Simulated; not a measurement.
Po LXXVIII, 7 electrons, occupied as [He] 2s2 2p3.

Method: Dirac Kohn-Sham, LB94 model potential, spin-unpolarised, spherical densities, finite nucleus; open shells fill j = l - 1/2 first; Fermi nuclear charge, rms radius 5.5628 fm; computed with a radial shooting solver on a logarithmic mesh with Libxc functionals.

Energy parts (eV):
part                  energy
kinetic            426803.62
electron-nucleus  -775753.04
Hartree             14842.24
(The LB94 potential has no energy functional, so no total or exchange-correlation energy is given.)

Orbitals (lengths in bohr, moments of r in powers of bohr; r(max) is where P^2 peaks; r(90%) holds 90 % of the orbital's charge):
| orbital | occ. | eigenvalue (eV) | <r> | r(max) | <r^4> | r(90%) | small-component weight |
|---|---|---|---|---|---|---|---|
| 1s1/2 | 2 | -102262.1 | 0.01549 | 0.009467 | 3.087e-07 | 0.0284 | 1.04e-01 |
| 2s1/2 | 2 | -24862.82 | 0.06296 | 0.05459 | 0.00003914 | 0.0987 | 2.52e-02 |
| 2p1/2 | 2 | -24465.99 | 0.05120 | 0.03947 | 0.00002224 | 0.0855 | 2.52e-02 |
| 2p3/2 | 1 | -21820.82 | 0.05984 | 0.04716 | 0.00003607 | 0.0967 | 2.23e-02 |
| 3s1/2 | 0 | -10530.12 | 0.1497 | 0.1441 | 0.0009739 | 0.219 | 1.05e-02 |
| 3p1/2 | 0 | -10407.04 | 0.1387 | 0.1321 | 0.0007762 | 0.208 | 1.05e-02 |
| 3p3/2 | 0 | -9641.674 | 0.1511 | 0.1451 | 0.001061 | 0.224 | 9.68e-03 |

The highest occupied level is 2p3/2 at -21821 eV. For comparison, the ionisation energy in NIST's Atomic Spectra Database is 21860 eV (theoretical). In exact Kohn-Sham theory the highest level is minus the ionisation energy; the functional's error, spin-orbit coupling or QED terms that a run lacks, the filling of open shells and the uncertainty of a tabulated value can all part the two. The density falls to 0.001 e/bohr^3 at r = 0.26 bohr. The electron density at the nucleus is 3.11e+06 e/bohr^3. Summed over all electrons, <r^2> = 0.02105 bohr^2, which gives a Langevin (diamagnetic) susceptibility term of -0.0167 x 10^-6 cm^3/mol.

Beside tabulated values, note that spin-unpolarised runs miss the spin-polarisation part of the exchange energy of open shells.

Time and hardware: the run behind this took 0.03 s of wall time on one thread (processor not recorded).
